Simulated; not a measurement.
Ideal-gas functions of `FBBCl` at 800 K and 1 bar, from a frequency run at PBE0-D4/def2-TZVP.

Molar mass 78.09 g/mol, point group C1 (symmetry number 1), electronic degeneracy 1, moments of inertia 23.707, 204.159, 213.793 u Å². Harmonic wavenumbers (cm⁻¹, unscaled): 87, 185, 276, 644, 796, 865, 893, 1070, 1124, 1352, 2560, 2631.

Use S(trans) = R[1.5 ln M + 2.5 ln T − 1.1517]; rotational temperatures θ = 24.2544 K / I; S(rot) = R[ln(√π/σ · √(T³/θAθBθC)) + 1.5]; for each mode x = 1.438777 ν̃/T, S = R[x/(eˣ − 1) − ln(1 − e⁻ˣ)] and H = RT x/(eˣ − 1); 1 cm⁻¹ = 0.0119627 kJ/mol; R = 8.31446 J/(mol·K).

**Question.** By hand: the entropy, in J/(mol·K).

**Answer.** Translation 183.7. Rotation: θ = 1.0231, 0.1188, 0.1134 K, giving 118.4. Vibration, mode by mode: 23.75, 17.50, 14.22, 7.54, 6.01, 5.43, 5.21, 4.05, 3.75, 2.71, 0.47, 0.42, in all 91.1. Electronic 0.0. Sum 393.2 J/(mol·K).

**Question.** By hand: H − E and G − E in kJ/mol, counted from the electronic energy.

**Answer.** Zero-point energy ½ × 12483 × 0.0119627 = 74.7; thermal vibration 35.2; translation, rotation and pV give 4 RT = 26.6. H − E = 136.5 kJ/mol, and G − E = 136.5 − 800 × 393.2/1000 = -178.1 kJ/mol.

Vibration gives 23 % of the entropy, 23.7 J/(mol·K) of it from the mode under 150 cm⁻¹: soft modes count most, and the harmonic formula is weakest for them. The sum counts one conformer and one mirror image; others add a mixing term.

Wall-clock times of runs on this molecule (6 atoms): PBE0-D4/def2-TZVP relaxation, 7.5 s; PBE0-D4/def2-TZVP vibrational analysis, 21 s. They ran on 2 threads of AMD EPYC 9B45. The hosts were shared, and the program was a development build.
